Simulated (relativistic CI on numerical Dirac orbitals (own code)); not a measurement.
# Db³⁺ (6d2) in a crystal field

Calculated by Dirac-Coulomb-Breit CI, orbitals from a KLI potential per configuration, model QED (radiative potential, 1s self-energy scaled to tabulated hydrogen-like ionisation energies), valence Slater integrals scaled by 0.65, one configuration in a parametric crystal field (own radial code).

Field parameters in Wybourne normalisation: Oh B⁴₀ = 21Dq, B⁴₄ = √(5/14) B⁴₀. The field is a parameter set, without covalency.

S is read from ⟨S²⟩ = S(S + 1).

Site symmetry Oh; labels are those of the double group. Computed levels in cm⁻¹ above the lowest, in rising order:

```
Δ (size of 10Dq)  Lowest   No. 2    No. 3    No. 4     No. 5     No. 6     No. 7     No. 8
            7850       E  731 T2  7470 T1  8252 A1   9822 T2  12100 A2   12325 E  14860 T2
           14100       E  614 T2  6769 T1  7219 A1  10530 T2   11682 E  16940 A2  18478 T2
           20400       E  476 T2  6264 T1  6568 A1  10547 T2   11217 E  20026 A1  22420 A2
           26650       E  377 T2  5927 T1  6153 A1  10438 T2   10901 E  20261 A1  28158 A2
           32900       E  307 T2  5692 T1  5868 A1  10327 T2   10678 E  20296 A1  34061 A2
           39200       E  257 T2  5519 T1  5662 A1  10231 T2   10513 E  20282 A1  40111 A2
```

Ground-state S against |10Dq| in cm⁻¹: 7850: 0.93, 14100: 0.93, 20400: 0.93, 26650: 0.93, 32900: 0.94, 39200: 0.94.

No abrupt spin change occurs in this range.
